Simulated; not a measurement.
Values are calculated unless marked as measured or tabulated.
Species: Rn XIV. Configuration: [Xe] 4f14 5d5. Level of theory: Dirac Kohn-Sham, LB94 model potential, spin-unpolarised, spherical densities, finite nucleus; open shells fill j = l - 1/2 first; Fermi nuclear charge, rms radius 5.6915 fm (a radial shooting solver on a logarithmic mesh with Libxc functionals).

Radial electron density D(r) = 4 pi r^2 rho(r):

```
   r/bohr * D(r) (the largest magnitude, 163, reaches the edge; | marks zero)
 0.001029 |     *
 0.001188 |      *
 0.001373 |       *
 0.001585 |         *
 0.001816 |           *
 0.002097 |             *
 0.002422 |                *
 0.002797 |                   *
  0.00323 |                      *
 0.003701 |                         *
 0.004274 |                             *
 0.004936 |                                *
 0.005701 |                                    *
 0.006531 |                                      *
 0.007543 |                                         *
 0.008711 |                                          *
  0.01006 |                                           *
  0.01162 |                                          *
  0.01331 |                                         *
  0.01537 |                                       *
  0.01775 |                                      *
   0.0205 |                                     *
  0.02368 |                                       *
  0.02713 |                                         *
  0.03133 |                                              *
  0.03618 |                                                  *
  0.04179 |                                                     *
  0.04826 |                                                      *
  0.05529 |                                                    *
  0.06386 |                                                *
  0.07375 |                                            *
  0.08517 |                                           *
  0.09836 |                                              *
   0.1127 |                                                  *
   0.1301 |                                                    *
   0.1503 |                                                *
   0.1736 |                                         *
   0.2005 |                                 *
   0.2297 |                              *
   0.2652 |                                *
   0.3063 |                                   *
   0.3538 |                                  *
   0.4086 |                             *
   0.4681 |                     *
   0.5406 |               *
   0.6243 |           *
    0.721 |         *
    0.826 |       *
    0.954 |     *
    1.102 |   *
    1.272 | *
    1.469 |*
    1.684 *
    1.944 *
    2.245 *
    2.593 *
    2.995 *
```

D(r) has 4 maxima, at r = 0.00998, 0.0464, 0.129, 0.327 bohr, and minima at 0.0199, 0.0825, 0.233 bohr, inside which lie 2.05, 11.04, 30.26 electrons.

Timing: the run behind this needed 0.2 s of wall time on one thread (processor not recorded).
